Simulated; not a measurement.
## Ligand exchange: C3H9Ga + C4H11N → C2H8GaN + C5H12

Species: C3H9Ga `C[CH2][GaH][CH3]`, singlet; C4H11N (tert-butylamine) `CC(C)(C)N`, singlet; C2H8GaN `C[CH2][GaH][NH2]`, singlet; C5H12 (neopentane) `CC(C)(C)C`, singlet. The partners trade CH3 for NH2: Ga–CH3 and C–NH2 bonds give way to Ga–NH2 and C–CH3.

Shapes, held fixed at every level: PBE0-D4/def2-TZVP. Flexible molecules stand in one conformer, not always the lowest. Programs: an electronic-structure code. Electronic energies: no zero-point or thermal term.

Task: Estimate ΔE of this reaction.

Result: The highest level, CCSD(T)/def2-TZVPP, gives ΔE = -89.5 kJ/mol; the levels span -95.7 to -83.2. The column of differences is taken from that level and isn't an error. No measured value is set beside it here. Relativity is left out for Ga unless named. Correlated rows may include outer-core shells of Ga, which these sets cover unevenly.

```tsv
level	kind	ΔE (kJ/mol)	less CCSD(T)/def2-TZVPP
SPW92/def2-TZVPP	LDA	-86.5	+3.0
PBE-D4/def2-TZVPP	GGA	-83.2	+6.3
r2SCAN-D4/def2-TZVPP	meta-GGA	-87.9	+1.6
r2SCAN0-D4/def2-TZVPP	global hybrid	-87.3	+2.2
wB97M-V/def2-TZVPP	range-separated hybrid	-85.4	+4.1
MP2/def2-SVP	perturbation theory	-95.7	-6.2
CCSD(T)/def2-SVP	coupled cluster or CI	-92.9	-3.4
CCSD(T)/def2-TZVPP	coupled cluster or CI	-89.5	0.0
```

Cost: 31 timed runs behind this (inputs of 12 to 17 atoms) took 1.2 s to 10 min of wall time each (median 11 s), on 2 to 4 threads of AMD EPYC 7R13 or Arm Neoverse V1 (where recorded), plus one NVIDIA H100 GPU for 7 of the runs. Some hosts and some GPUs were shared, so the times are rough. The program was a development build.
